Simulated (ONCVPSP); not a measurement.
Cutoff test, silver (Ag), ONCV

Ag (Z = 47), optimised norm-conserving Vanderbilt (ONCV), made with ONCVPSP 4.0.1 (PBE, fully relativistic). Core [Ar] 3d10 4s2, reference 4p6 4d10 5s1. Waves: 5s: rc 2.65 bohr, ncon 5, nbas 9, qcut 2.7 1/bohr, 2 projectors, debl 1.4 Ha; 4p: rc 0.95 bohr, ncon 3, nbas 7, qcut 9.1 1/bohr, 2 projectors, debl 2.9 Ha; 4d: rc 1.95 bohr, ncon 4, nbas 8, qcut 8.1 1/bohr, 2 projectors, debl 1.8 Ha; f scattering state at 0.45 Ha: rc 2.60 bohr, ncon 4, nbas 9, qcut 4.7 1/bohr, 2 projectors, debl 1.3 Ha. Local part: polynomial inside 0.60 bohr (lpopt 5, dvloc0 1 Ha). Core correction: Teter function, fcfact 5, rcfact 1.4.

Open shells are filled in proportion to 2j + 1.

Q: For each optimised wave give the share of its norm inside rc, the residual kinetic energy above qcut (Ha) and the cutoffs (Ha) for errors of 10, 1, 0.1 and 0.01 mHa per electron.

A:

```
               wave  norm inside rc  residual KE  10 mHa  1 mHa  0.1 mHa     0.01 mHa
                 5s           0.396      1.3e-03     2.2    4.1     23.3         30.7
      s projector 2           0.138      8.5e-03     3.6    7.7     17.4         29.5
           4p j=3/2           0.469      1.5e-03    32.1   44.9    172.5  not reached
p projector 2 j=3/2           0.072      5.4e-04    23.6   38.4    136.1        317.9
           4p j=1/2           0.506      1.8e-03    32.2   57.1    179.9  not reached
p projector 2 j=1/2           0.073      6.1e-04    22.3   39.0    108.4        305.5
           4d j=5/2           0.817      9.2e-07    19.3   23.8     27.2         30.0
d projector 2 j=5/2           0.105      2.6e-06    18.4   23.7     27.8         30.9
           4d j=3/2           0.828      1.0e-06    19.5   23.9     27.4         30.1
d projector 2 j=3/2           0.106      2.9e-06    18.5   23.8     27.9         31.0
f projector 1 j=7/2           0.051      1.1e-05     2.2    6.1      8.8         11.8
f projector 2 j=7/2           0.285      1.1e-02    11.3   36.4     61.9         71.3
f projector 1 j=5/2           0.051      1.1e-05     2.2    6.1      8.8         11.8
f projector 2 j=5/2           0.285      1.1e-02    11.3   36.6     61.9         71.4
```

The occupied waves need 57 Ha and 180 Ha for 1 and 0.1 mHa. Note: ghosts flagged at negative energy: s at -776.7 eV, s at -54.5 eV; GHOST(+) flagged for f7/2 at 15.4 eV, f5/2 at 16.2 eV, p3/2 at 253.7 eV, p1/2 at 323.1 eV, d5/2 at 406.3 eV and 1 more. A true bound ghost makes a file unfit for plane-wave use. 1 of 4 tests not solved or not reliable.

Timing: the ONCVPSP run behind this took 7.8 s on one thread (processor not recorded).
